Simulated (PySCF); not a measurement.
# Electrostatic potential from atomic charges

Species: `FC(F)[C@H]1CC[SiH2]C1`. Coordinates (GFN2-xTB, Å) and charges (e) from the PBE0/pcSseg-1 density (PySCF):

```csv
atom,x,y,z,Mulliken,IAO,Hirshfeld,ESP-fitted
F1,2.616,-0.377,1.538,-0.3059,-0.3095,-0.1081,-0.2002
C2,2.115,0.157,0.396,+0.6174,+0.4518,+0.1482,+0.2018
F3,2.675,1.391,0.291,-0.3082,-0.3103,-0.1078,-0.2058
C4,0.598,0.240,0.447,-0.4101,-0.1342,-0.0443,+0.0200
C5,0.030,0.878,-0.822,-0.1796,-0.2529,-0.0710,-0.0752
C6,-1.496,0.783,-0.747,-0.5071,-0.5413,-0.1588,-0.2615
Si7,-1.839,-0.917,0.049,+0.6712,+0.7415,+0.3493,+0.4132
C8,-0.027,-1.148,0.603,-0.4684,-0.5450,-0.1638,-0.3374
H9,2.489,-0.448,-0.445,+0.0789,+0.1302,+0.0431,+0.1055
H10,0.332,0.860,1.309,+0.1348,+0.1418,+0.0415,+0.1083
H11,0.390,0.320,-1.690,+0.1146,+0.1257,+0.0370,+0.0556
H12,0.367,1.911,-0.923,+0.1420,+0.1476,+0.0386,+0.0455
H13,-1.880,1.586,-0.117,+0.1456,+0.1475,+0.0390,+0.0749
H14,-1.939,0.918,-1.731,+0.1420,+0.1509,+0.0389,+0.0776
H15,-2.255,-1.940,-0.912,-0.0808,-0.1219,-0.0788,-0.1060
H16,-2.771,-0.840,1.175,-0.0775,-0.1210,-0.0777,-0.1087
H17,0.096,-1.515,1.619,+0.1550,+0.1577,+0.0380,+0.0954
H18,0.490,-1.853,-0.051,+0.1360,+0.1413,+0.0365,+0.0970
```

Points outside the species (Å): A (0.1, -0.6, -5.6); B (-4.0, -1.2, 4.1); C (-4.7, -4.5, -1.1); D (-5.7, 2.3, 2.2); E (0.8, -0.3, 5.8).

Problem. Find the potential V = 14.3996 V·Å × Σ q/r of each set of charges at these points.

Solution. In volts:

```tsv
point	nearest atom	distance (Å)	Mulliken	IAO	Hirshfeld	ESP-fitted
A	H11	4.03	+0.158	+0.164	+0.068	+0.133
B	H16	3.19	+0.169	+0.138	+0.038	+0.018
C	H15	3.54	+0.301	+0.236	+0.075	+0.051
D	H16	4.41	+0.136	+0.131	+0.053	+0.067
E	H17	4.41	-0.207	-0.162	-0.061	-0.070
```

Problem. How far are the other sets from the ESP-fitted one at these points?

Solution. Root-mean-square difference: Hirshfeld 0.033 V, IAO 0.112 V, Mulliken 0.148 V. The ESP scheme fits charges at the nuclei, held to the total charge, to the electrostatic potential on points at 1.4 to 2.0 times the van der Waals radii.

Problem. What energy would a point charge of -1 e have at A in the field of the ESP charges, leaving out polarisation?

Solution. -0.133 eV = -12.8 kJ/mol, an attraction.

One conformer (not necessarily the lowest) at the GFN2-xTB geometry, without solvent, vibrations or thermal averaging.

These values come from a run that also computed NMR shieldings. Hardware: one thread, Arm Neoverse V2 (aarch64), shared host with 48 logical CPUs at a one-minute load of 9.1. Cost: 24 s wall, 0.85 GiB resident at most.
